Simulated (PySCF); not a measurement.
Which level of theory gave which numbers?

[Cu(C2H4)2]+, C₄H₈Cu (charge +1 and singlet state).
SMILES: `[CH2]1=[CH2]->[Cu+]<-12<-[CH2]=[CH2]->2`

The closed-shell ground state was solved 3 times with PySCF (density fitting, gas phase), always in the pcSseg-1 (pcSseg-2 on Cu) basis (181 functions), with these functionals: B3LYP, PBE and PBE0. Isolated species at its PBE0-D3(BJ)/def2-SVP geometry, gas phase.

```json
{"row": "P", "total energy (Eh)": "-1797.0840", "HOMO (eV)": "-13.28", "LUMO (eV)": "-6.27"}
{"row": "Q", "total energy (Eh)": "-1797.0748", "HOMO (eV)": "-11.72", "LUMO (eV)": "-7.34"}
{"row": "R", "total energy (Eh)": "-1797.5918", "HOMO (eV)": "-13.05", "LUMO (eV)": "-6.50"}
```

Which functional belongs to which row?

P = PBE0, Q = PBE, R = B3LYP. By rising HOMO–LUMO gap: PBE (GGA) 4.38 eV; B3LYP (global hybrid, 20 % exact exchange) 6.55 eV; PBE0 (global hybrid, 25 % exact exchange) 7.01 eV. Total energies of different functionals aren't bounds to one another; each is stationary for its own functional.

Wall-clock times with 13 atoms in the input: B3LYP/pcSseg-1 Cu:pcSseg-2 NMR shielding, 21 s; PBE0/pcSseg-1 Cu:pcSseg-2 NMR shielding, 31 s; PBE/pcSseg-1 Cu:pcSseg-2 NMR shielding, 35 s. They ran on one thread of Arm Neoverse V1. Each time covers all that its run computed. The hosts were shared, so the times are rough.
